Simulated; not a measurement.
Nudged elastic band run: GaH$_{6}$OP

The input (input.yaml):

```yaml
crystal:
  periodic: [false, false, false]
  atoms:
    - { symbol: Ga, position_ang: [0.199801, -0.067333, 0.165002] }
    - { symbol: O, position_ang: [-0.265552, -0.656676, 1.795346] }
    - { symbol: H, position_ang: [-1.213708, -0.730771, 1.942625] }
    - { symbol: H, position_ang: [1.741279, -0.014397, -0.058706] }
    - { symbol: H, position_ang: [-0.949878, 0.205108, -0.865893] }
    - { symbol: P, position_ang: [0.250713, 3.124267, 1.455946] }
    - { symbol: H, position_ang: [1.547577, 2.658082, 1.086301] }
    - { symbol: H, position_ang: [-0.353865, 2.711646, 0.226199] }
    - { symbol: H, position_ang: [-0.086068, 1.913773, 2.13668] }
basis:
  gaussian: { orbitals: def2-SVP }
hamiltonian:
  xc: pbe0
  dispersion: d4
neb:
  order_check: false
  images: 5
  f_tol: 0.05
  max_iterations: 60
  final_atoms:
    - { symbol: Ga, position_ang: [0.37082943, 0.53372075, 0.14944142] }
    - { symbol: O, position_ang: [-0.35394356, -0.27122471, 2.0424612] }
    - { symbol: H, position_ang: [-1.22426534, -0.68279836, 1.96515059] }
    - { symbol: H, position_ang: [1.73444531, -0.23290202, 0.03060345] }
    - { symbol: H, position_ang: [-0.89951049, 0.13309239, -0.69785935] }
    - { symbol: P, position_ang: [0.35522164, 2.69383163, 1.0843257] }
    - { symbol: H, position_ang: [1.67122368, 3.0913164, 0.71085218] }
    - { symbol: H, position_ang: [-0.30448182, 3.35728939, 0.00935584] }
    - { symbol: H, position_ang: [-0.47921984, 0.52137354, 2.58916897] }
  initial_path:
    images:
      - { positions_ang: [[0.199801, -0.067333, 0.165002], [-0.265552, -0.656676, 1.795346], [-1.213708, -0.730771, 1.942625], [1.741279, -0.014397, -0.058706], [-0.949878, 0.205108, -0.865893], [0.250713, 3.124267, 1.455946], [1.547577, 2.658082, 1.086301], [-0.353865, 2.711646, 0.226199], [-0.086068, 1.913773, 2.13668]] }
      - { positions_ang: [[0.18128501, -0.04094555, 0.10416389], [-0.18856904, -0.44677947, 1.9017797], [-1.12493121, -0.61242034, 2.08510667], [1.68132545, 0.02994451, -0.26732929], [-1.01381713, 0.11457472, -0.88216086], [0.17417944, 2.90081768, 1.24940375], [1.18719893, 2.60809379, 1.45205334], [0.04719483, 2.90108255, 0.16118978], [-0.07356727, 1.68933111, 2.07929302]] }
      - { positions_ang: [[0.16276902, -0.0145581, 0.04332578], [-0.11158609, -0.23688293, 2.0082134], [-1.03615443, -0.49406969, 2.22758833], [1.62137189, 0.07428602, -0.47595258], [-1.07775627, 0.02404144, -0.89842873], [0.09764588, 2.67736837, 1.04286151], [0.82682087, 2.55810559, 1.81780569], [0.44825467, 3.09051909, 0.09618057], [-0.06106654, 1.46488921, 2.02190604]] }
      - { positions_ang: [[0.14425302, 0.01182935, -0.01751233], [-0.03460313, -0.0269864, 2.1146471], [-0.94737764, -0.37571903, 2.37007], [1.56141834, 0.11862753, -0.68457587], [-1.1416954, -0.06649185, -0.91469659], [0.02111231, 2.45391905, 0.83631926], [0.4664428, 2.50811738, 2.18355803], [0.8493145, 3.27995564, 0.03117135], [-0.04856581, 1.24044732, 1.96451905]] }
      - { positions_ang: [[0.21977849, 0.18579315, 0.03813892], [-0.14104994, -0.10839917, 2.09058513], [-1.03967354, -0.47807881, 2.23509686], [1.619094, 0.00145101, -0.44618276], [-1.0609671, 3.623e-05, -0.84241751], [0.13248209, 2.53388991, 0.91898807], [0.86803643, 2.70251705, 1.69265608], [0.46471573, 3.30573356, 0.02389951], [-0.19211716, 1.00075606, 2.17273569]] }
      - { positions_ang: [[0.29530396, 0.35975695, 0.09379017], [-0.24749675, -0.18981194, 2.06652316], [-1.13196944, -0.58043858, 2.10012373], [1.67676965, -0.1157255, -0.20778965], [-0.98023879, 0.06656431, -0.77013843], [0.24385186, 2.61386077, 1.00165688], [1.26963005, 2.89691673, 1.20175413], [0.08011695, 3.33151147, 0.01662768], [-0.3356685, 0.7610648, 2.38095233]] }
      - { positions_ang: [[0.37082943, 0.53372075, 0.14944142], [-0.35394356, -0.27122471, 2.0424612], [-1.22426534, -0.68279836, 1.96515059], [1.73444531, -0.23290202, 0.03060345], [-0.89951049, 0.13309239, -0.69785935], [0.35522164, 2.69383163, 1.0843257], [1.67122368, 3.0913164, 0.71085218], [-0.30448182, 3.35728939, 0.00935584], [-0.47921984, 0.52137354, 2.58916897]] }
```

Run as:

```bash
$ dft run input.yaml --threads 2 --pin off --max-ram 3072MiB --backend cpu --events-out ev --progress --plain --runs-dir out
```

Output, in part (warnings, iteration lines, the closing report on the highest movable image, with atoms numbered from 0):

```
NEB end point (image 0): max|allowed force component| = 1.571e-2 eV/Å (the criterion of neb.relax_end_points is 1.000e-2)
NEB end point (image 6): max|allowed force component| = 2.152e-2 eV/Å (the criterion of neb.relax_end_points is 1.000e-2)
NEB iter   1: max|band force component| = 1.843e1 eV/Å  barrier→ = 7.4224 eV  barrier← = 7.9101 eV  Δτ_max = 0.1940 Å  (168 SCF iters)
NEB iter   2: max|band force component| = 8.640e0 eV/Å  barrier→ = 3.0616 eV  barrier← = 3.5493 eV  Δτ_max = 0.2000 Å  (142 SCF iters)
NEB iter   3: max|band force component| = 4.110e0 eV/Å  barrier→ = 1.3656 eV  barrier← = 1.8533 eV  Δτ_max = 0.1993 Å  (136 SCF iters)
NEB iter   4: max|band force component| = 1.859e0 eV/Å  barrier→ = 0.8042 eV  barrier← = 1.2919 eV  Δτ_max = 0.1980 Å  (133 SCF iters)
NEB iter   5: max|band force component| = 7.984e-1 eV/Å  barrier→ = 0.5218 eV  barrier← = 1.0096 eV  Δτ_max = 0.1994 Å  (129 SCF iters)
NEB iter   6: max|band force component| = 1.066e0 eV/Å  barrier→ = 0.3835 eV  barrier← = 0.8713 eV  Δτ_max = 0.1005 Å  (122 SCF iters)
NEB iter   7: max|band force component| = 5.772e-1 eV/Å  barrier→ = 0.3294 eV  barrier← = 0.8171 eV  Δτ_max = 0.1006 Å  (126 SCF iters)
NEB iter   8: max|band force component| = 1.047e0 eV/Å  barrier→ = 0.3636 eV  barrier← = 0.8513 eV  CI = image 3  Δτ_max = 0.1006 Å  (117 SCF iters)
NEB iter   9: max|band force component| = 8.321e-1 eV/Å  barrier→ = 0.4665 eV  barrier← = 0.9542 eV  CI = image 3  Δτ_max = 0.2000 Å  (118 SCF iters)
NEB iter  10: max|band force component| = 7.911e-1 eV/Å  barrier→ = 0.5600 eV  barrier← = 1.0478 eV  CI = image 3  Δτ_max = 0.2000 Å  (125 SCF iters)
NEB iter  11: max|band force component| = 7.161e-1 eV/Å  barrier→ = 0.7260 eV  barrier← = 1.2137 eV  CI = image 3  Δτ_max = 0.2000 Å  (126 SCF iters)
NEB iter  12: max|band force component| = 4.272e-1 eV/Å  barrier→ = 0.6766 eV  barrier← = 1.1643 eV  CI = image 3  Δτ_max = 0.1193 Å  (128 SCF iters)
NEB iter  13: max|band force component| = 1.453e-1 eV/Å  barrier→ = 0.6599 eV  barrier← = 1.1476 eV  CI = image 3  Δτ_max = 0.1177 Å  (117 SCF iters)
NEB iter  14: max|band force component| = 1.229e-1 eV/Å  barrier→ = 0.6469 eV  barrier← = 1.1346 eV  CI = image 3  Δτ_max = 0.0690 Å  (116 SCF iters)
NEB iter  15: max|band force component| = 8.384e-2 eV/Å  barrier→ = 0.6463 eV  barrier← = 1.1340 eV  CI = image 3  Δτ_max = 0.0392 Å  (116 SCF iters)
NEB iter  16: max|band force component| = 5.237e-2 eV/Å  barrier→ = 0.6456 eV  barrier← = 1.1333 eV  CI = image 3  Δτ_max = 0.0279 Å  (117 SCF iters)
NEB iter  17: max|band force component| = 5.809e-2 eV/Å  barrier→ = 0.6453 eV  barrier← = 1.1330 eV  CI = image 3  Δτ_max = 0.0118 Å  (119 SCF iters)
NEB iter  18: max|band force component| = 3.218e-2 eV/Å  barrier→ = 0.6451 eV  barrier← = 1.1329 eV  CI = image 3  Δτ_max = 0.0000 Å  (232 SCF iters)
Total energy: -63786.92049886 eV, -2344.1260920057 hartree
Atom 0 at     0.374139     0.309096     0.179325 Å, force    -0.002955    -0.005327     0.004313 eV/Å
Atom 1 at    -0.282657    -0.214808     1.921482 Å, force     0.005277     0.006401    -0.022684 eV/Å
Atom 2 at    -1.184604    -0.559551     1.950213 Å, force    -0.001846     0.000494     0.008550 eV/Å
Atom 3 at     1.907811     0.062626     0.065294 Å, force    -0.000984     0.001041     0.001575 eV/Å
Atom 4 at    -0.747549     0.233238    -0.909072 Å, force     0.002745    -0.000952     0.000565 eV/Å
Atom 5 at     0.063180     2.692240     1.476222 Å, force    -0.005568     0.004072     0.006900 eV/Å
Atom 6 at     1.443046     2.680419     1.123262 Å, force     0.007685    -0.000021    -0.003423 eV/Å
Atom 7 at    -0.448508     2.816279     0.149007 Å, force     0.000143    -0.002730    -0.001595 eV/Å
Atom 8 at    -0.254560     1.124160     1.927767 Å, force    -0.004496    -0.002978     0.005799 eV/Å
Dipole moment:    -0.226874    -0.152864    -0.129166 e Å
```

The forces met the threshold. A vibrational analysis at the climbing image gives one clearly imaginary mode, 1110i cm⁻¹: a first-order saddle point. The orbitals stay closed-shell, which can raise the energy where a bond breaks towards radicals; this wasn't checked here.

Final band (atoms are numbered from 1 in the order of the input):

| image | path coordinate (Å) | energy (eV) | P6–H9 (Å) | Ga1–P6 (Å) | O2–H9 (Å) |
| --- | --- | --- | --- | --- | --- |
| 0 | 0.00 | 0.00 | 1.43 | 3.44 | 2.60 |
| 1 | 0.41 | 0.03 | 1.43 | 3.27 | 2.24 |
| 2 | 0.82 | 0.26 | 1.47 | 2.98 | 1.79 |
| 3 | 1.23 | 0.65 | 1.66 | 2.73 | 1.34 |
| 4 | 1.73 | 0.00 | 2.01 | 2.48 | 1.02 |
| 5 | 2.23 | -0.41 | 2.33 | 2.36 | 0.98 |
| 6 | 2.73 | -0.49 | 2.77 | 2.35 | 0.97 |

Run time: 2.9 min on 2 threads of Arm Neoverse V2 (shared host), peak memory 0.2 GiB.
